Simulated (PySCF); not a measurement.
## Spinor energies of Es(86+) (einsteinium, charge +86)

Start: [Ne] 3s2 3p1; 3p1/2 filled at m_j = +1/2. Calculated with PySCF 2.14 in an uncontracted even-tempered set (17 s from 38 bohr⁻², ratio 2.4; 15 p from 50 bohr⁻², ratio 2.4; 4 d from 160 bohr⁻², ratio 2.6; 4 f from 240 bohr⁻², ratio 2.6): generalised Hartree-Fock with the X2C-1e Hamiltonian and a Gaussian nucleus; one run each with spin-orbit coupling (SO) switched off, then screened by Boettger's factors.

```tsv
spinor shell	electrons	ε, spin-free (eV)	ε, screened SO (eV)	weight of nominal j (screened SO)	rms radius, screened SO (bohr)
1s1/2	2	-148286.2	-148155.8	1.000	0.0136
2s1/2	2	-35489.9	-35445.7	1.000	0.0545
2p1/2	2	-30379.1	-34635.1	1.000	0.0452
3s1/2	2	-14307.8	-14294.1	1.000	0.132
3p1/2	1	-12889.9	-14047.3	1.000	0.124
```

(1) Where does 2p3/2 lie, and what is the 2p spin-orbit splitting (screened SO)?

```json
{"quantity": "E (hartree)", "spin-free": "-23047.34721", "screened SO": "-23200.10570"}
{"quantity": "M_J", "spin-free": "1/2", "screened SO": "1/2"}
{"quantity": "⟨J²⟩", "spin-free": "1.105", "screened SO": "0.750"}
{"quantity": "⟨L²⟩", "spin-free": "2.000", "screened SO": "2.103"}
{"quantity": "⟨S²⟩", "spin-free": "0.750", "screened SO": "0.853"}
```

Each row is a mean over spinors that exchange with the open shell spreads, by up to 37.165 eV (2p1/2).

Breit and QED terms are absent; they matter most for the inner s and p1/2 levels.

Densities and radii are taken from the X2C orbitals without a picture-change correction, which distorts them close to the nucleus.

Without spin-orbit coupling the j labels of p, d and f shells carry no meaning; the spin-free column gives the mean over the occupied spinors of each nl shell, and its ⟨J²⟩ belongs to a mixture of degenerate components.

Answers

(1) At -28947.5 eV, 5687.6 eV above 2p1/2.
